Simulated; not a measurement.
`[AlH2][SiH2]S` + `[OH][AlH2]` → `[AlH2][O][SiH2][AlH2]` + H₂S at 600 K and 1 bar (ligand exchange at the Si–S bond).

Calculated with an electronic-structure code (gas phase, PBE0-D4/def2-TZVP geometries, no zero-point term in ΔE). CCSD(T)/CBS is the MP2 limit (def2-TZVPP, def2-QZVPP) plus CCSD(T) − MP2 in def2-TZVPP, frozen cores. This one scheme is used for every species. One conformer a species, not always the lowest.

```csv
species,CCSD(T)/CBS energy (Eh),H − E (kJ/mol),S (J/(mol·K))
`[AlH2][SiH2]S`,-931.87373,160.2,423.4
`[OH][AlH2]`,-319.03157,103.2,300.4
`[AlH2][O][SiH2][AlH2]`,-851.94680,197.3,504.0
H₂S,-398.97279,60.8,230.9
```

H − E and S are ideal-gas, rigid-rotor, harmonic terms from PBE0-D4/def2-TZVP, for one conformer and one mirror image of each species. 1 Eh = 2625.50 kJ/mol, R = 8.31446 J/(mol·K).

Question: By hand: ΔE, ΔH, ΔS and ΔG.

Answer: ΔE = (-851.94680) + (-398.97279) − (-931.87373) − (-319.03157) = -0.01429 Eh = -37.5 kJ/mol. Δ(H − E) = 197.3 + 60.8 − 160.2 − 103.2 = -5.3, so ΔH = -42.8 kJ/mol. ΔS = 504.0 + 230.9 − 423.4 − 300.4 = 11.1 J/(mol·K). ΔG = -42.8 − 600 × (11.1)/1000 = -49.5 kJ/mol.

Question: By hand: the equilibrium constant, and the temperature at which ΔG would vanish if ΔH and ΔS stayed fixed.

Answer: log₁₀ K = −ΔG/(RT ln 10) = 4.3. ΔH and −TΔS have one sign here, so there is no such temperature.

The number of gas molecules stays the same, so ΔS is small and ΔH decides. A doubt of 5 kJ/mol in ΔE shifts log₁₀ K by 0.4 here. Other conformers and mirror images would add mixing entropy, several J/(mol·K) or more a flexible species. Modes under 60 cm⁻¹, often nearly free rotors, make the harmonic entropy too high. These are equilibria of isolated gas molecules and say nothing of rates. Largest T1 diagnostic: 0.013 (customary marks: 0.02 for closed shells, 0.045 for open ones).

ΔS is within the doubt of such terms, so its sign, and with it that verdict, could turn.

Wall times of runs on species here (3 to 10 atoms): PBE0-D4/def2-TZVPP single point (4 runs), 0.25 to 4.2 s each; CCSD(T)/def2-TZVPP single point (4 runs), 0.3 s to 6.9 min each; CCSD(T)/def2-QZVPP single point (2 runs), 8 to 30 s each; PBE0-D4/def2-TZVP relaxation (4 runs), 0.6 to 71 s each; MP2/def2-QZVPP single point (2 runs), 18 to 26 s each; PBE0-D4/def2-TZVP vibrational analysis (4 runs), 2.9 s to 2.8 min each. They ran on 2 threads of Arm Neoverse V1 or Arm Neoverse V2 (where recorded). Some hosts were shared, so the times are rough. The program was a development build.
